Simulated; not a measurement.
Input:

Input:
```yaml
crystal:
  periodic: [false, false, false]
  atoms:
    - {symbol: C, position_ang: [2.48349978, -0.23604625, 0.09084684]}
    - {symbol: C, position_ang: [1.04953994, -0.61874748, -0.10823605]}
    - {symbol: C, position_ang: [0.03074003, 0.28828875, -0.34425069]}
    - {symbol: C, position_ang: [0.09872274, 1.66274627, -0.36108483]}
    - {symbol: C, position_ang: [-1.35090442, -0.31423946, -0.54920378]}
    - {symbol: C, position_ang: [-2.06167022, -0.53811599, 0.78588426]}
    - {symbol: H, position_ang: [3.02642597, -1.00827206, 0.65297125]}
    - {symbol: H, position_ang: [3.04993775, -0.07949686, -0.85136998]}
    - {symbol: H, position_ang: [2.55690229, 0.69763728, 0.65384927]}
    - {symbol: H, position_ang: [0.87177912, -1.67597568, -0.29656323]}
    - {symbol: H, position_ang: [1.01463716, 2.20239054, -0.16835780]}
    - {symbol: H, position_ang: [-0.79780254, 2.26966532, -0.41954034]}
    - {symbol: H, position_ang: [-1.96414967, 0.34991847, -1.16861330]}
    - {symbol: H, position_ang: [-1.27290179, -1.27641245, -1.06983763]}
    - {symbol: H, position_ang: [-2.17090983, 0.41034332, 1.30899520]}
    - {symbol: H, position_ang: [-1.46641991, -1.20200011, 1.40989580]}
    - {symbol: H, position_ang: [-3.05452016, -0.97877256, 0.64991173]}
basis:
  gaussian:
    orbitals: def2-TZVP
hamiltonian:
  xc: b3lyp
  dispersion: d3bj
total_charge: -1
relax: {f_tol: 0.002, max_steps: 150}
```

**Question.** Predict the final energy.

**Answer.** -235.33436 Eh (B3LYP-D3(BJ)/def2-TZVP). The basis has 252 functions.

It need not be the lowest isomer of its formula. Whether it binds its extra electron was not tested at this geometry.
